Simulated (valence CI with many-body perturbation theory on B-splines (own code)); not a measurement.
E1 line list for Hs4+

Computed by configuration interaction combined with many-body perturbation theory (CI+MBPT): four valence electrons over a frozen Dirac-Fock core [Rn] 5f14, a basis of 7 s, 7 p, 8 d, 6 f, 4 g, 1 h functions for each j, with the one-electron correlation potential Σ1 (screened to all orders), the two-electron term Σ2, the three-electron term Σ3, Breit, model QED; selected single and double excitations, second order for the rest (own B-spline code, finite nucleus).

No measured levels were compared; by estimate terms of the open shell hold to 2 to 4 % of their energy, and close levels can change places; different configurations can be misplaced against each other by 1,000 to 8,000 cm⁻¹. Among the levels kept, up to 330 cm⁻¹ of a level comes from second order outside the variational space, and about a tenth of that is noise between levels of different J, which matters for small intervals.

Lines 51 to 100 of 573 in falling wavelength, among levels below 24.251 eV, chosen from the strongest by gf and those to the six lowest levels. Wavelengths and rates use the calculated energies, so an error of 2000 cm⁻¹ moves a line at 133.1 nm by 2.7 % and its rate by three times that or more. Electric multipoles are in the length gauge, E1 and E2 with the static RPA response of the core. Weak lines are less certain than strong ones. Lines between different terms over intervals too small for the method are left out, as are lines whose strength nearly cancels. Where a level lies close to another of its J and parity, the split of strength between their lines is uncertain. The highest levels of a list are the least certain.

Levels are named by their leading jj configuration (3d3/2^4 stands for four electrons in 3d with j = 3/2), which in mixed levels can hold well under half, so a name can repeat and another be missing. Letters in brackets count levels of one name in rising energy.

| λ vac (nm) | Upper | Lower | A (s⁻¹) | log gf | Branch % |
| --- | --- | --- | --- | --- | --- |
| 133.1 | (6d3/2 6d5/2^2 7p1/2) J=3 [c] | (6d3/2 6d5/2^2 7s) J=4 [b] | 1.40e+08 | -0.59 | 5.9 |
| 133.0 | (6d3/2^2 7s 7p1/2) J=2 [b] | (6d3/2^2 6d5/2 7s) J=3 [c] | 1.42e+08 | -0.72 | 7.3 |
| 132.4 | (6d3/2^2 6d5/2 7p1/2) J=5 | (6d3/2^2 6d5/2^2) J=4 [b] | 1.02e+08 | -0.53 | 11.6 |
| 132.3 | (6d5/2^3 7p1/2) J=5 | (6d5/2^3 7s) J=5 | 1.28e+08 | -0.43 | 3.2 |
| 131.7 | (6d3/2^2 6d5/2 7p1/2) J=3 [c] | (6d3/2^2 6d5/2 7s) J=3 [c] | 2.23e+08 | -0.39 | 10.2 |
| 131.3 | (6d3/2^2 6d5/2 7p1/2) J=4 [b] | (6d3/2^2 6d5/2 7s) J=5 | 3.80e+08 | -0.05 | 16.2 |
| 130.7 | (6d5/2^2 7s 7p1/2) J=3 | (6d5/2^3 7s) J=3 | 1.12e+08 | -0.70 | 3.1 |
| 128.2 | (6d3/2^2 6d5/2 7p1/2) J=3 [a] | (6d3/2^2 6d5/2^2) J=2 [a] | 1.50e+08 | -0.59 | 16.1 |
| 128.0 | (6d3/2 6d5/2^2 7p1/2) J=5 [a] | (6d3/2^2 6d5/2 7s) J=4 [b] | 1.63e+08 | -0.36 | 10.9 |
| 127.9 | (6d3/2 6d5/2 7s 7p1/2) J=5 | (6d3/2 6d5/2^3) J=4 [b] | 6.62e+07 | -0.75 | 5.6 |
| 127.8 | (6d3/2^2 6d5/2 7p1/2) J=2 [b] | (6d3/2^2 6d5/2 7s) J=3 [a] | 2.23e+08 | -0.56 | 12.7 |
| 127.4 | (6d3/2 6d5/2^2 7p1/2) J=3 [d] | (6d3/2 6d5/2^2 7s) J=4 [b] | 1.22e+08 | -0.68 | 4.5 |
| 125.5 | (6d3/2 6d5/2^2 7p1/2) J=4 [b] | (6d3/2 6d5/2^3) J=5 | 1.50e+08 | -0.50 | 6.0 |
| 125.0 | (6d3/2^2 6d5/2 7p1/2) J=3 [c] | (6d3/2 6d5/2^3) J=4 [a] | 1.10e+08 | -0.74 | 5.0 |
| 122.7 | (6d3/2^3 7p1/2) J=1 | (6d3/2^3 6d5/2) J=2 | 3.80e+07 | -1.59 | 2.1 |
| 119.6 | (6d3/2^2 6d5/2 7p3/2) J=4 [a] | (6d3/2 6d5/2^2 7s) J=3 [a] | 1.05e+08 | -0.69 | 2.2 |
| 117.6 | (6d3/2^2 6d5/2 7p1/2) J=2 [a] | (6d3/2^3 7s) J=1 | 3.00e+07 | -1.51 | 2.7 |
| 116.8 | (6d3/2^2 6d5/2 7p3/2) J=5 [a] | (6d3/2 6d5/2^3) J=4 [b] | 9.83e+07 | -0.66 | 2.9 |
| 113.4 | (6d3/2^2 6d5/2 7p1/2) J=3 [a] | (6d3/2^3 6d5/2) J=3 | 5.48e+07 | -1.13 | 5.9 |
| 113.2 | (6d5/2^3 7p1/2) J=5 | (6d3/2 6d5/2^2 7s) J=4 [c] | 1.51e+08 | -0.50 | 3.8 |
| 112.3 | (6d3/2^2 6d5/2 7p1/2) J=3 [a] | (6d3/2^3 6d5/2) J=4 | 6.21e+07 | -1.09 | 6.6 |
| 109.3 | (6d3/2^2 6d5/2 7p3/2) J=5 [b] | (6d3/2 6d5/2^2 7s) J=4 [c] | 9.13e+07 | -0.75 | 1.2 |
| 108.9 | (6d3/2^2 6d5/2 7p1/2) J=2 [a] | (6d3/2^3 6d5/2) J=2 | 4.96e+07 | -1.36 | 4.4 |
| 108.9 | (6d3/2^2 6d5/2 7p1/2) J=3 [a] | (6d3/2^3 6d5/2) J=2 | 6.32e+07 | -1.10 | 6.8 |
| 108.1 | (6d3/2^2 6d5/2 7p1/2) J=2 [b] | (6d3/2^3 7s) J=1 | 1.09e+08 | -1.02 | 6.2 |
| 106.1 | (6d3/2^2 6d5/2 7p1/2) J=4 [a] | (6d3/2^3 6d5/2) J=3 | 3.06e+08 | -0.33 | 30.1 |
| 105.9 | (6d5/2^2 7s 7p1/2) J=4 [a] | (6d3/2 6d5/2^2 7s) J=5 [b] | 2.33e+08 | -0.45 | 9.6 |
| 105.2 | (6d3/2^2 6d5/2 7p1/2) J=4 [a] | (6d3/2^3 6d5/2) J=4 | 3.89e+07 | -1.24 | 3.8 |
| 105.1 | (6d3/2 6d5/2^2 7p3/2) J=2 [d] | (6d3/2 6d5/2^2 7s) J=2 [d] | 2.49e+08 | -0.69 | 4.8 |
| 105.1 | (6d3/2^2 6d5/2 7p1/2) J=1 [a] | (6d3/2^3 6d5/2) J=2 | 4.42e+07 | -1.66 | 4.0 |
| 104.9 | (6d3/2 6d5/2^2 7p1/2) J=4 [a] | (6d3/2^2 6d5/2^2) J=5 | 1.77e+08 | -0.58 | 11.6 |
| 104.5 | (6d3/2^2 6d5/2 7p1/2) J=2 [b] | (6d3/2^3 6d5/2) J=3 | 2.87e+08 | -0.63 | 16.2 |
| 103.9 | (6d3/2 6d5/2^2 7p1/2) J=5 [a] | (6d3/2^2 6d5/2^2) J=6 | 2.53e+08 | -0.35 | 16.9 |
| 103.4 | (6d3/2^2 6d5/2 7p1/2) J=5 | (6d3/2^3 6d5/2) J=4 | 2.89e+08 | -0.29 | 32.7 |
| 103.3 | (6d3/2^2 7s 7p1/2) J=2 [a] | (6d3/2^3 7s) J=1 | 3.65e+08 | -0.53 | 74.9 |
| 102.6 | (6d3/2 6d5/2^2 7p1/2) J=5 [b] | (6d3/2^2 6d5/2^2) J=4 [c] | 2.61e+08 | -0.34 | 11.2 |
| 101.6 | (6d3/2 6d5/2 7s 7p1/2) J=3 [b] | (6d3/2^2 6d5/2 7s) J=4 [b] | 1.69e+08 | -0.74 | 6.2 |
| 101.3 | (6d3/2^2 6d5/2 7p1/2) J=3 [b] | (6d3/2^3 6d5/2) J=3 | 7.45e+07 | -1.10 | 4.3 |
| 101.0 | (6d3/2 6d5/2 7s 7p1/2) J=2 [c] | (6d3/2^2 6d5/2 7s) J=3 [c] | 2.51e+08 | -0.72 | 9.6 |
| 100.9 | (6d3/2^2 6d5/2 7p1/2) J=2 [a] | (6d3/2^3 6d5/2) J=1 | 4.02e+08 | -0.51 | 35.9 |
| 100.9 | (6d3/2 6d5/2^2 7p3/2) J=1 [c] | (6d3/2 6d5/2^2 7s) J=0 [b] | 3.95e+08 | -0.74 | 5.2 |
| 100.8 | (6d3/2 6d5/2^2 7p1/2) J=5 [a] | (6d3/2^2 6d5/2^2) J=5 | 2.14e+08 | -0.45 | 14.2 |
| 100.8 | (6d3/2 6d5/2^2 7p3/2) J=3 [d] | (6d3/2 6d5/2^2 7s) J=4 [d] | 1.88e+08 | -0.70 | 3.6 |
| 100.7 | (6d3/2^2 6d5/2 7p1/2) J=2 [b] | (6d3/2^3 6d5/2) J=2 | 6.54e+07 | -1.30 | 3.7 |
| 100.5 | (6d3/2 6d5/2^2 7p1/2) J=4 [a] | (6d3/2^2 6d5/2^2) J=3 [a] | 3.44e+08 | -0.33 | 22.7 |
| 100.4 | (6d3/2^2 6d5/2 7p1/2) J=3 [b] | (6d3/2^3 6d5/2) J=4 | 3.33e+08 | -0.45 | 19.1 |
| 100.0 | (6d3/2^2 7s 7p1/2) J=2 [a] | (6d3/2^3 6d5/2) J=3 | 3.05e+07 | -1.64 | 6.3 |
| 99.83 | (6d5/2^3 7p1/2) J=4 | (6d3/2 6d5/2^3) J=5 | 5.13e+08 | -0.16 | 20.5 |
| 99.18 | (6d5/2^3 7p1/2) J=3 | (6d3/2 6d5/2^2 7s) J=4 [b] | 1.90e+08 | -0.71 | 7.4 |
| 98.91 | (6d3/2 6d5/2^2 7p1/2) J=3 [a] | (6d3/2^2 6d5/2^2) J=2 [a] | 4.72e+08 | -0.31 | 28.0 |

(1) How does gf follow from A for the line at 128.0 nm?

Answers

(1) gf = 1.4992 × (2J+1)_upper × A / σ², with σ = 78138 cm⁻¹ and 2J+1 = 11: gf = 0.441.

Run time: the calculation behind this needed 12 min on one thread of Arm Neoverse N1. The host was shared, so the time is rough.
